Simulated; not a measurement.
`[CH3][Al]([Cl])[GaH2]` + `CB(Cl)O[SiH3]` → `[SiH3][O][Al]([Cl])[GaH2]` + `CB(C)Cl`  (redistribution)

Calculated with an electronic-structure code (gas phase, PBE0-D4/def2-TZVP geometries, no zero-point term in ΔE). CBS: MP2 limit from def2 TZ/QZ plus the TZ coupled-cluster correction, frozen cores. Functionals use def2-TZVPP. For Ga outer-core shells are correlated without core-valence functions, which leaves a few kJ/mol of doubt a bond. Scalar relativity is left out up to krypton. One conformer a species, not always the lowest.

| level | ΔE (kJ/mol) |
| --- | --- |
| ωB97M-V | -29.4 |
| PBE0 | -28.3 |
| MP2/def2-TZVPP | -35.4 |
| HF/def2-QZVPP | -42.1 |

Q: What does CCSD(T)/CBS give? (An estimate is asked.)

A: Computed: -32.8 kJ/mol. The listed levels differ from it by 3.4, 4.5, -2.6, -9.3 kJ/mol.

Largest T1 diagnostic among the species: 0.013.

Leaving LDA and LC-ωPBE aside and taking each functional with its dispersion term where it has one, the values, not all of them listed here, spread over 11.5 kJ/mol, from BHLYP-D4 to PBE-D4. LDA lies +5.2 kJ/mol from PBE without D4. In def2-TZVPP, CCSD(T) changes the Hartree–Fock value by +8.0 kJ/mol (the triples alone add +2.3 kJ/mol) and MP2 changes it by +5.7 kJ/mol.

CCSD(T)/CBS has its own doubt, a few kJ/mol and more with outer-core shells, so smaller differences from it don't rank the levels.

Wall-clock times of runs on species here (9 to 11 atoms): PBE-D4/def2-TZVPP single point (4 runs), 1.8 to 3.5 s each on 2 to 4 threads; PBE0-D4/def2-TZVP vibrational analysis (4 runs), 46 s to 2.5 min each on 2 to 4 threads, plus one NVIDIA H100 GPU for one of the runs. They ran on various AMD EPYC, Arm Neoverse and Intel Xeon processors (where recorded). Some hosts and some GPUs were shared with other jobs. The program was a development build.
